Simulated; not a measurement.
Species: the niobium ion Nb3+. Configuration: [Ar] 3d10 4s2 4p5 4d2 5s1 (not the ground configuration). All-electron calculation, scalar-relativistic Kohn-Sham, PBEsol, spin-polarised, spherical densities, finite nucleus; open shells are filled with parallel spins first (spin-orbit coupling, left out, can overturn this in heavy ions); Fermi nuclear charge, rms radius 4.324 fm. Program: a radial shooting solver on a logarithmic mesh with Libxc functionals.

Normalised radial functions P(r) = r R(r), r in bohr:

```
   r/bohr * 4p down (the largest magnitude, 1.01, reaches the edge; | marks zero)
 0.001417                             *
 0.001623                             *
 0.001874                             *
 0.002147                             *
  0.00248                             *
 0.002841                             *
 0.003281                             *
 0.003759                             *
 0.004342                             *
 0.004974                             *
 0.005745                             *
 0.006581                             *
 0.007601                             *
 0.008778                             |*
  0.01006                             |*
  0.01161                             |*
  0.01331                             |*
  0.01537                             | *
  0.01761                             | *
  0.02033                             | *
   0.0233                             |  *
   0.0269                             |   *
  0.03082                             |   *
   0.0356                             |    *
  0.04078                             |     *
   0.0471                             |      *
  0.05439                             |       *
  0.06232                             |        *
  0.07197                             |        *
  0.08245                             |        *
  0.09523                             |        *
   0.1091                             |       *
    0.126                             |     *
   0.1444                             |  *
   0.1667                             *
    0.191                         *   |
   0.2206                     *       |
   0.2547                 *           |
   0.2919               *             |
   0.3371               *             |
   0.3862                *            |
    0.446                    *        |
   0.5109                          *  |
   0.5901                             |    *
    0.676                             |           *
   0.7807                             |                  *
   0.8945                             |                       *
    1.033                             |                          *
    1.184                             |                          *
    1.367                             |                       *
    1.579                             |                   *
    1.808                             |              *
    2.089                             |         *
    2.393                             |     *
    2.763                             |  *
    3.166                             | *
    3.656                             |*
    4.189                             *
    4.838                             *
    5.543                             *
    6.401                             *
    7.334                             *
     8.47                             *
```

4p down: eigenvalue -68.419 eV, 2 radial nodes at r = 0.165, 0.541 bohr, <r> = 1.25 bohr, 90 % of the charge inside 1.83 bohr.

Cost: the calculation behind this took 0.25 s of wall time on one thread (processor not recorded).
